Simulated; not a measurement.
Species: the radium ion Ra47+. Configuration: [Kr] 4d5 (the NIST ground configuration).

Method: scalar-relativistic Kohn-Sham, PBEsol, spin-unpolarised, spherical densities, finite nucleus; Fermi nuclear charge, rms radius 5.7211 fm; computed with a radial shooting solver on a logarithmic mesh with Libxc functionals.

Energy parts (eV):
| part | energy |
|---|---|
| total | -637822.75 |
| kinetic | 742742.10 |
| electron-nucleus | -1505558.18 |
| Hartree | 134137.09 |
| exchange-correlation | -9143.76 |

Orbitals (lengths in bohr, moments of r in powers of bohr):
orbital,occ.,eigenvalue (eV),<r^2>,<r^4>
1s,2,-106381.2,0.0002965,2.477e-07
2s,2,-21426.19,0.004451,0.00003457
2p,6,-18426.79,0.003893,0.00003016
3s,2,-6980.159,0.02800,0.001173
3p,6,-6132.401,0.02934,0.001333
3d,10,-5362.152,0.02416,0.001001
4s,2,-3148.474,0.1135,0.01790
4p,6,-2840.044,0.1245,0.02181
4d,5,-2535.805,0.1246,0.02265

The highest occupied level is 4d at -2535.8 eV. The density falls to 0.001 e/bohr^3 at r = 0.91 bohr. For comparison, the ionisation energy in NIST's Atomic Spectra Database is 2544 eV (theoretical). In exact Kohn-Sham theory the highest level is minus the ionisation energy, but local and semilocal functionals leave it too shallow, through self-interaction and a potential that decays too fast; potentials with the right tail come closer. Summed over all electrons, <r^2> = 2.103 bohr^2, which gives a Langevin (diamagnetic) susceptibility term of -1.67 x 10^-6 cm^3/mol. The electron density at the nucleus is 4.842e+06 e/bohr^3 (large components only).

Beside tabulated values, note that spin-unpolarised runs miss the spin-polarisation part of the exchange energy of open shells, and scalar-relativistic runs lack spin-orbit coupling.

Cost: the calculation behind this took 0.11 s of wall time on one thread (processor not recorded).
